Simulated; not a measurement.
Consider the formal exchange of groups at the Si–C bond: `C[SiH3]` + `CO[SiH](N)Cl` → `CO[Si](N)([SiH3])Cl` + CH₄.

Isolated molecules relaxed with PBE0-D4/def2-TZVP; ΔE leaves out vibrations. CBS: MP2 limit from def2 TZ/QZ plus the TZ coupled-cluster correction, frozen cores. This one scheme is used for every species. DFT in def2-TZVPP. One conformer a species, not always the lowest.

`C[SiH3]`:

```xyz
8

C     0.755   -0.152   -0.618
Si   -0.675    0.136    0.553
H     0.643    0.450   -1.522
H     0.808   -1.202   -0.914
H     1.703    0.115   -0.146
H    -0.747    1.568    0.953
H    -0.521   -0.684    1.785
H    -1.965   -0.231   -0.092
```

`CO[SiH](N)Cl`:

Cartesian coordinates in Å:
```
C -1.817 0.582 0.172
O -0.578 0.377 -0.472
Si 0.675 -0.431 0.189
N 2.038 -0.456 -0.809
Cl 1.188 0.530 1.938
H -1.703 1.235 1.042
H -2.262 -0.365 0.499
H -2.494 1.056 -0.539
H 0.261 -1.812 0.517
H 2.085 -1.080 -1.598
H 2.607 0.364 -0.939
```

`CO[Si](N)([SiH3])Cl`:

Z-matrix (Å, degrees):
```
C
O 1 1.414
H 1 1.094 2 110.5
H 1 1.094 2 111.3 3 -121.1
H 1 1.091 2 108.0 3 119.1
Si 2 1.630 1 124.8 3 75.9
Si 6 2.332 2 104.8 1 -178.6
N 6 1.705 2 111.6 1 53.6
Cl 6 2.072 2 110.7 1 -60.9
H 7 1.486 6 111.3 2 54.1
H 7 1.489 6 109.8 2 -66.7
H 7 1.488 6 109.2 2 174.6
H 8 1.006 6 121.1 2 -137.1
H 8 1.007 6 121.9 2 68.1
```

CH₄:

Cartesian coordinates in Å:
```
C 0.000 0.000 0.000
H 0.600 -0.270 -0.869
H 0.656 0.185 0.851
H -0.682 -0.816 0.238
H -0.573 0.901 -0.219
```

| level | ΔE (kJ/mol) |
| --- | --- |
| PBE0-D4 | -14.7 |
| r2SCAN | -8.4 |
| SCS-MP2/def2-TZVPP | 1.7 |
| CCSD/def2-TZVPP | -1.6 |

Task: What does CCSD(T)/CBS give? (Best estimate.)

Result: Computed: -5.7 kJ/mol. The listed levels differ from it by -9.0, -2.7, 7.4, 4.1 kJ/mol.

Largest T1 diagnostic among the species: 0.011.

In def2-TZVPP, CCSD(T) changes the Hartree–Fock value by −14.0 kJ/mol (the triples alone add −2.8 kJ/mol) and MP2 changes it by −10.0 kJ/mol. The D4 term adds −8.6 kJ/mol with B3LYP and −5.2 kJ/mol with PBE0; it sums over pairs of atoms, weighted by their polarisabilities, and B3LYP, whose exchange is more repulsive, gets the larger term.

B3LYP here is the variant with VWN-RPA as its local correlation; programs differ in this.

CCSD(T)/CBS has its own doubt, a few kJ/mol and more with outer-core shells, so smaller differences from it don't rank the levels.

Wall times of runs on species here (5 to 14 atoms): PBE0-D4/def2-TZVPP single point (4 runs), 0.25 to 3.2 s each on 2 to 4 threads, plus one NVIDIA H100 GPU for one of the runs; CCSD(T)/def2-TZVPP single point (4 runs), 0.55 s to 2.9 min each on 2 to 4 threads, plus one NVIDIA H100 GPU for one of the runs; PBE0-D4/def2-TZVP relaxation (4 runs), 0.85 to 87 s each on 2 to 4 threads, plus one NVIDIA H100 GPU for one of the runs; PBE0-D4/def2-TZVP vibrational analysis (3 runs), 1.7 s to 2.7 min each on 2 to 4 threads. They ran on various AMD EPYC and Arm Neoverse processors (where recorded). Some hosts and some GPUs were shared with other jobs. The program was a development build.
